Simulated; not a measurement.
All-electron atom: No IV in [Rn] 5f12 7d1 (not the ground configuration). Calculated with a radial shooting solver on a logarithmic mesh with Libxc functionals: scalar-relativistic Kohn-Sham, BLYP, spin-polarised, spherical densities, finite nucleus; open shells are filled with parallel spins first (spin-orbit coupling, left out, can overturn this in heavy ions); Fermi nuclear charge, rms radius 5.9 fm (estimated from 0.836 A^(1/3) + 0.57 fm).

Unscreened Slater integrals over Kohn-Sham orbitals (cm^-1). They are taken over the spin-up orbitals.

\begin{tabular}{lr}
integral & value \\ \hline
F0(7d,7d) & 41140 \\
F2(7d,7d) & 22878 \\
F4(7d,7d) & 15988 \\
F0(7d,5f) & 54759 \\
F2(7d,5f) & 7740.6 \\
F4(7d,5f) & 3412.5 \\
G1(7d,5f) & 2498.2 \\
G3(7d,5f) & 2291.1 \\
G5(7d,5f) & 1858.2 \\
F0(7d,6p) & 53184 \\
F2(7d,6p) & 11511 \\
G1(7d,6p) & 7125.0 \\
G3(7d,6p) & 4979.1 \\
F0(7d,6s) & 54179 \\
G2(7d,6s) & 4683.6 \\
F0(5f,5f) & 204730 \\
F2(5f,5f) & 102420 \\
F4(5f,5f) & 67249 \\
F6(5f,5f) & 49531 \\
F0(5f,6p) & 155030 \\
F2(5f,6p) & 66111 \\
G2(5f,6p) & 39331 \\
G4(5f,6p) & 29720 \\
F0(5f,6s) & 180660 \\
G3(5f,6s) & 53516 \\
F0(6p,6p) & 134880 \\
F2(6p,6p) & 74100 \\
F0(6p,6s) & 147770 \\
G1(6p,6s) & 89992 \\
F0(6s,6s) & 167480 \\
\end{tabular}

Derived for the open shells (J is the average intra-shell exchange parameter used in DFT+U). 5f: F4/F2 = 0.657, F6/F2 = 0.484, J = (286 F2 + 195 F4 + 250 F6)/6435 = 8514 cm^-1. 7d: Racah B = F2/49 - 5 F4/441 = 285.6 cm^-1, C = 35 F4/441 = 1269 cm^-1, C/B = 4.44, F4/F2 = 0.699, J = (F2 + F4)/14 = 2776 cm^-1.

The calculation behind this needed 0.3 s of wall time on one thread (processor not recorded).
